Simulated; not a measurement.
A structure relaxed at r2SCAN-D4/def2-SVP, charge 0, singlet:

```xyz
26

Hf    0.4625   -0.4217    0.2199
C    -0.8578    1.7366    0.0685
C    -1.7996    0.6850    0.2246
C    -1.7517   -0.1243   -0.9462
C    -0.7769    0.4229   -1.8201
C    -0.2195    1.5701   -1.1902
H    -0.6501    2.5223    0.7964
H    -2.4555    0.5319    1.0817
H    -2.3568   -1.0144   -1.1277
H    -0.4993    0.0357   -2.8004
H     0.5617    2.2079   -1.6062
S    -0.2496   -1.9883    1.9560
C    -1.2613   -1.0763    3.1839
H    -1.1240   -1.5694    4.1565
H    -2.3266   -1.1245    2.9142
H    -0.9463   -0.0273    3.2785
S     2.2198    0.8017    1.3992
C     2.6693    2.3480    0.5276
H     3.0008    2.1417   -0.4996
H     3.5008    2.8088    1.0787
H     1.8257    3.0536    0.5113
S     1.7055   -1.9141   -1.2644
C     0.5052   -2.7594   -2.3627
H     0.8699   -3.7837   -2.5269
H     0.4529   -2.2446   -3.3338
H    -0.4992   -2.8182   -1.9188
```

Question: Give its formula, name or SMILES.

Answer: HfCp(SMe)3 (C₈H₁₄HfS₃).

Question: Summarise the bond lengths by kind (pairs closer than 1.2 times the sum of covalent radii, bridged metal pairs left out).

Answer: 5 × C–C 1.42 Å; 5 × C–Hf 2.52 to 2.53 Å; 3 × C–S 1.83 Å; 3 × Hf–S 2.44 Å; 14 × C–H 1.09 to 1.10 Å. The metal has 8 neighbours: C 2.53 Å, C 2.52 Å, C 2.52 Å, C 2.53 Å, C 2.53 Å, S 2.44 Å, S 2.44 Å, S 2.44 Å.

In the def2 sets Hf takes a core potential; there is no spin–orbit coupling.

Cost: the r2SCAN-D4/def2-SVP relaxation behind this (26 atoms in its input) took 1.9 min (wall time) on one NVIDIA H100 GPU, with 2 threads of AMD EPYC 7R13. The command was `dft run in.yaml --threads 2 --pin off --events-out ev --progress --plain --max-ram 31744MiB --backend cuda --devices 0, --max-vram 18GiB`. The host and GPU were shared, so the time is rough. The program was a development build.
